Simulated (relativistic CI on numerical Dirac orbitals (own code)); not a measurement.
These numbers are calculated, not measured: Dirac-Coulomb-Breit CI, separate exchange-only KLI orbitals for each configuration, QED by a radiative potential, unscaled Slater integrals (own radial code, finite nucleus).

The strongest absorption lines from the ground level of an ion, among the configurations computed and to levels below about 355 eV (vacuum wavelength in Å, gf): 34.953 (0.79), 35.058 (12), 35.246 (0.29), 36.841 (0.089), 37.266 (0.092), 43.147 (0.8), 43.649 (0.74), 43.671 (0.62).

(1) Which ion is it?
A. Ac49+
B. Bk55+
C. Ac47+
D. Tl39+

Results:

(1) C. Ac47+ has 42 electrons and the ground level 4s2 4p6 4d6 3F_4; the strongest line goes to 4s2 4p6 4d5 4f 3G°_5. The pattern of lines fixes the number of electrons, and along that sequence the line energies rise steadily with the charge (about as its square where n changes within one kind of shell, about linearly where n is kept but much faster in heavy ions where fine structure, which grows about as Z⁴, sets the gap, and irregularly where shells cross), which fixes Z. Configurations outside the model, such as inner-shell arrays, can give stronger lines. At this charge energies of transitions that change n are usually good to better than 1 %, and those within a shell (Δn = 0) to a few per cent.

LS names give the leading component of a level, which can be under half, so a name can repeat, a term be missing and a line seem to break the LS rules.

Time and hardware: the run behind this took 1.9 s of wall time on one thread (processor not recorded).
